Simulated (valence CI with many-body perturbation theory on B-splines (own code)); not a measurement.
# Ts14+: magnetic and hyperfine properties of the levels

Calculated by configuration interaction combined with many-body perturbation theory (CI+MBPT): three valence electrons over a frozen Dirac-Fock core [Rn] 5f14, a basis of 7 s, 7 p, 8 d, 6 f, 4 g, 1 h functions for each j, with the one-electron correlation potential Σ1 (screened to all orders), the two-electron term Σ2, the three-electron term Σ3, Breit, model QED; selected single and double excitations, second order for the rest, scaled by the run's own slope (own B-spline code, finite nucleus).

No measured spectrum was set against this ion. As an estimate, terms of the open shell hold to 2 to 4 % of their energy, and close levels can change places. Excitations out of the core, of the other parity, are not computed and may begin above about 49.7 eV (a cautious bound); beyond it only levels of the ground parity were kept, without lifetimes. The start configuration was taken from a lighter ion of the sequence.

A/g_I is the dipole constant over the nuclear g factor μ/I (μ in nuclear magnetons, uniformly magnetised nucleus), B/Q the quadrupole constant per barn. Both hold the static response of the core; the bare values leave it out. Large factors of s and p1/2 electrons are usually good to 5 to 10 %; those of open d and f shells near neutrality can be off by tens of per cent, and small factors of p3/2, d and f electrons come from cancelling terms and can be off by a factor of two or in sign, in half-filled shells by more. B is blank for J = 1/2, where it vanishes, and for nearly pure S terms. Energies count from the lowest level.

Levels are named by their leading jj configuration (3d3/2^4 stands for four electrons in 3d with j = 3/2), which in mixed levels can hold well under half, so a name can repeat and another be missing. Letters in brackets count levels of one name in rising energy.

| Level | E (cm⁻¹) | g | A/g_I (MHz) | A/g_I bare | B/Q (MHz/b) | B/Q bare |
| --- | --- | --- | --- | --- | --- | --- |
| (6d3/2^3) J=3/2 | 0 | 0.714 | 7720 | 8470 | -7220 | -6580 |
| (6d3/2^2 6d5/2) J=5/2 [a] | 59174 | 1.058 | 2130 | 4680 | -4040 | -3920 |
| (6d3/2^2 6d5/2) J=3/2 | 65640 | 1.189 | -827 | 3410 | -736 | -643 |
| (6d3/2^2 6d5/2) J=7/2 | 71365 | 1.052 | 1940 | 5070 | 2480 | 1540 |
| (6d3/2^2 6d5/2) J=1/2 | 71537 | 1.815 | -9800 | -4130 |  |  |
| (6d3/2^2 6d5/2) J=9/2 | 72200 | 1.045 | 1990 | 5390 | 6920 | 5050 |
| (6d3/2^2 6d5/2) J=5/2 [b] | 97745 | 1.266 | -1850 | 2880 | 11400 | 9290 |
| (6d3/2 6d5/2^2) J=7/2 [a] | 129330 | 1.120 | 1170 | 3560 | -1440 | -1360 |
| (6d3/2 6d5/2^2) J=9/2 | 135040 | 1.141 | 557 | 3850 | 1610 | 750 |
| (6d3/2 6d5/2^2) J=3/2 [a] | 139550 | 1.132 | -94.3 | 3990 | -6710 | -5720 |
| (6d3/2 6d5/2^2) J=1/2 | 141610 | 1.519 | -3620 | -1270 |  |  |
| (6d3/2 6d5/2^2) J=5/2 [a] | 144880 | 1.284 | -1150 | 947 | 8230 | 7170 |
| (6d3/2 6d5/2^2) J=11/2 | 146480 | 1.090 | 1440 | 4450 | 14400 | 12500 |
| (6d3/2 6d5/2^2) J=5/2 [b] | 154110 | 1.102 | 1980 | 5700 | -2670 | -2340 |
| (6d3/2 6d5/2^2) J=7/2 [b] | 155440 | 1.095 | 1110 | 4500 | 3220 | 3030 |
| (6d3/2 6d5/2^2) J=3/2 [b] | 177000 | 0.910 | 3920 | 7500 | 9030 | 7850 |
| (6d5/2^3) J=9/2 | 204690 | 1.164 | 634 | 3160 | 923 | 936 |
| (6d5/2^3) J=3/2 | 218620 | 1.116 | 821 | 2820 | 639 | 819 |
| (6d5/2^3) J=5/2 | 231430 | 1.172 | 581 | 3300 | 731 | 843 |
| (6d3/2^2 7s) J=3/2 | 270090 | 0.497 | -134000 | -121000 | 52.7 | 112 |
| (6d3/2^2 7s) J=5/2 | 277390 | 1.041 | 139000 | 132000 | 78.4 | 61.0 |
| (6d3/2^2 7s) J=1/2 | 299560 | 2.222 | 678000 | 634000 |  |  |
| (6d3/2 6d5/2 7s) J=7/2 [a] | 337560 | 1.221 | 93300 | 89200 | 2570 | 1600 |
| (6d3/2 6d5/2 7s) J=5/2 [a] | 342560 | 1.112 | -22500 | -18200 | 673 | -164 |
| (6d3/2 6d5/2 7s) J=3/2 [a] | 349410 | 1.571 | 115000 | 108000 | 5550 | 4420 |
| (6d3/2 6d5/2 7s) J=5/2 [b] | 353940 | 1.186 | 72100 | 69400 | -2480 | -2410 |
| (6d3/2 6d5/2 7s) J=9/2 | 354630 | 1.195 | 80400 | 77600 | 14900 | 12400 |
| (6d3/2 6d5/2 7s) J=3/2 [b] | 361720 | 1.083 | -21800 | -18000 | -5110 | -4700 |
| (6d3/2 6d5/2 7s) J=7/2 [b] | 362120 | 0.956 | -68000 | -59800 | 14500 | 12600 |
| (6d3/2 6d5/2 7s) J=1/2 | 367050 | 1.181 | -209000 | -194000 |  |  |
| (6d5/2^2 7s) J=9/2 | 412740 | 1.248 | 80700 | 76500 | 8260 | 7060 |
| (6d5/2^2 7s) J=5/2 | 423380 | 1.344 | 143000 | 134000 | -4580 | -3760 |
| (6d5/2^2 7s) J=7/2 | 425870 | 1.090 | -75600 | -67700 | 6860 | 5660 |
| (6d5/2^2 7s) J=3/2 | 433400 | 1.111 | -137000 | -124000 | -3610 | -3210 |
| (6d5/2^2 7s) J=1/2 | 454920 | 1.933 | 708000 | 657000 |  |  |
| (6d3/2 7s^2) J=3/2 | 569900 | 0.798 | 2920 | 6700 | 8350 | 7860 |
| (6d5/2 7s^2) J=5/2 | 641020 | 1.199 | 3070 | 4520 | 8570 | 6950 |
| (5g7/2 6d3/2^2) J=9/2 | 697530 | 0.867 | 2410 | 2840 | 1330 | -205 |
| (5g7/2 6d3/2^2) J=11/2 | 699690 | 0.841 | 2660 | 3390 | 2840 | 380 |
| (5g9/2 6d3/2^2) J=9/2 [a] | 706700 | 1.037 | 1090 | 1280 | -4610 | -6110 |

The run behind this took 2 min of wall time on one thread of Intel Xeon at 2.3 GHz. The host was shared with other jobs.
